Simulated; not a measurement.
Reaction (ligand exchange at a Ge–Se bond): `B[Se][GeH3]` + `NC(=O)S` → `O=C(S)[NH][GeH3]` + `B[SeH]`

Computed with an electronic-structure code on PBE0-D4/def2-TZVP structures; ΔE is electronic, products minus reactants. CBS: MP2 limit from def2 TZ/QZ plus the TZ coupled-cluster correction, frozen cores. Functionals use def2-TZVPP. B3LYP here is the variant with VWN-RPA as its local correlation; programs differ in this. HSE06 is defined as in plane-wave codes. For Ge, Se outer-core shells are correlated without core-valence functions, which leaves a few kJ/mol of doubt a bond. Scalar relativity is left out up to krypton. One conformer a species, not always the lowest.

```tsv
level	ΔE (kJ/mol)	difference from CCSD(T)/CBS
LDA (SPW92)	30.5	3.8
PBE-D4	35.4	8.7
revPBE-D4	32.7	6.0
BLYP-D4	29.5	2.8
r2SCAN-D4	30.9	4.2
B3LYP-D4	30.1	3.4
r2SCANh-D4	31.6	4.9
r2SCAN0-D4	32.6	5.9
HSE06-D4	35.6	8.9
BHLYP-D4	30.2	3.5
CAM-B3LYP-D4	24.7	-2.0
ωB97X-V	25.8	-0.9
ωB97M-V	28.4	1.7
B2PLYP	27.5	0.8
PBE-QIDH	30.3	3.6
revPBE	38.1	11.4
BLYP	32.1	5.4
r2SCAN	31.5	4.8
B3LYP	31.7	5.0
r2SCANh	32.2	5.5
r2SCAN0	33.1	6.4
HSE06	36.5	9.8
BHLYP	29.8	3.1
CAM-B3LYP	25.6	-1.1
LC-ωPBE	28.1	1.4
HF/def2-SVP	17.3	-9.4
MP2/def2-SVP	13.2	-13.5
CCSD/def2-SVP	11.5	-15.2
CCSD(T)/def2-SVP	10.5	-16.2
HF/def2-TZVPP	27.6	0.9
MP2/def2-TZVPP	24.0	-2.7
SCS-MP2/def2-TZVPP	21.6	-5.1
CCSD/def2-TZVPP	22.7	-4.0
CCSD(T)/def2-TZVPP	21.9	-4.8
HF/def2-QZVPP	27.2	0.5
MP2/def2-QZVPP	26.6	-0.1
SCS-MP2/def2-QZVPP	23.8	-2.9
HF/CBS(def2)	27.1	0.4
MP2/CBS(def2)	28.7	2.0
CCSD/CBS(def2)	27.4	0.7
CCSD(T)/CBS	26.7	0
```

Largest T1 diagnostic among the species: 0.015.

Leaving LDA and LC-ωPBE aside and taking each functional with its dispersion term where it has one, the values, not all of them listed here, spread over 11.1 kJ/mol, from B97M-V to HSE06-D4. LDA lies −6.0 kJ/mol from PBE without D4. At CCSD(T), def2-SVP lies −16.2 kJ/mol from the extrapolated value and def2-TZVPP −4.8 kJ/mol. In def2-TZVPP, CCSD(T) changes the Hartree–Fock value by −5.6 kJ/mol (the triples alone add −0.8 kJ/mol) and MP2 changes it by −3.5 kJ/mol.

CCSD(T)/CBS has its own doubt, a few kJ/mol and more with outer-core shells, so smaller differences from it don't rank the levels.

Wall times of runs on species here (5 to 10 atoms): revPBE-D4/def2-TZVPP single point (4 runs), 1 to 3.8 s each on 2 to 4 threads; LC-wPBE/def2-TZVPP single point (3 runs), 1.8 to 4 s each on 2 to 4 threads; B3LYP-D4/def2-TZVPP single point (4 runs), 1.6 to 6.5 s each on 2 to 4 threads; r2SCANh-D4/def2-TZVPP single point (4 runs), 2.5 to 9.5 s each on 2 to 4 threads; MP2/def2-QZVPP single point (3 runs), 11 to 29 s each on 2 to 4 threads; CCSD(T)/def2-QZVPP single point, 3.2 min on 2 threads. They ran on Arm Neoverse V1 or Arm Neoverse V2 (where recorded). Some hosts were shared with other jobs. The program was a development build.
